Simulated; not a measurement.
Two isomers of C3H8GaN: A = `C[CH]1C[NH][GaH]1`, B = `C=CN[CH2][GaH2]`.

Isolated molecules relaxed with PBE0-D4/def2-TZVP; ΔE leaves out vibrations. CCSD(T)/CBS is the MP2 limit (def2-TZVPP, def2-QZVPP) plus CCSD(T) − MP2 in def2-TZVPP, frozen cores. DFT in def2-TZVPP. B3LYP here is the variant with VWN-RPA as its local correlation; programs differ in this. For Ga outer-core shells are correlated without core-valence functions, which leaves a few kJ/mol of doubt a bond. Scalar relativity is left out up to krypton. Each species was taken in one conformer, which may not be the lowest.

A:

Z-matrix (Å, degrees):
```
C
C 1 1.548
Ga 1 2.452 2 54.7
N 1 1.460 2 102.6 3 2.6
H 1 1.100 2 110.2 3 -117.5
H 1 1.099 2 111.9 3 123.5
C 2 1.516 1 115.7 3 124.3
H 2 1.094 1 110.3 3 -110.3
H 3 1.555 1 169.1 2 -179.6
H 4 1.007 1 119.6 2 177.7
H 7 1.093 2 111.6 1 -175.3
H 7 1.094 2 111.7 1 -55.0
H 7 1.097 2 111.6 1 64.8
```

B:

Z-matrix (Å, degrees):
```
C
Ga 1 2.267
C 1 1.391 2 94.3
H 1 1.088 2 83.2 3 -117.7
H 1 1.082 2 124.6 3 127.4
C 2 2.069 1 77.9 3 42.8
H 2 1.579 1 108.2 3 159.3
H 2 1.582 1 109.5 3 -67.3
N 3 1.318 1 121.0 2 -40.0
H 3 1.087 1 122.3 2 133.7
H 6 1.090 2 117.3 1 -158.1
H 6 1.096 2 110.3 1 77.4
H 9 1.006 3 119.5 1 177.7
```

(1) Which is lower in electronic energy at CCSD(T)/CBS, and by how much? (Best estimate.)

(2) Give E(B) − E(A) in kJ/mol with PBE-D4, B3LYP-D4, ωB97M-V, B3LYP, CCSD/def2-TZVPP, r2SCAN-D4, B2PLYP. (Best estimate.)

Largest T1 diagnostic: 0.015.

Results:

(1) The program gave: A, by 63.4 kJ/mol.

(2) The program gave: PBE-D4 47.1, B3LYP-D4 45.1, ωB97M-V 51.3, B3LYP 48.2, CCSD/def2-TZVPP 61.8, r2SCAN-D4 43.9, B2PLYP 53.9. None reverses the order clearly.

The D4 term adds −3.1 kJ/mol with B3LYP and −1.5 kJ/mol with PBE0; it sums over pairs of atoms, weighted by their polarisabilities, and B3LYP, whose exchange is more repulsive, gets the larger term. From PBE to PBE0 (25 % exact exchange), in def2-TZVPP and without D4, E(B) − E(A) moves by +4.8 kJ/mol.

Wall-clock times of runs on species here (13 atoms): PBE-D4/def2-TZVPP single point (2 runs), 2.5 to 3 s each; B3LYP-D4/def2-TZVPP single point (2 runs), 2.9 to 4.6 s each; r2SCAN-D4/def2-TZVPP single point (2 runs), 3.5 to 4.9 s each; CCSD(T)/def2-TZVPP single point (2 runs), 5.5 to 6.5 s each; MP2/def2-QZVPP single point (2 runs), 6 to 8 s each; PBE0-D4/def2-TZVP relaxation (2 runs), 13 to 21 s each. They ran on one NVIDIA H100 GPU, with 2 threads of AMD EPYC 7R13. The hosts and some GPUs were shared with other jobs. The program was a development build.
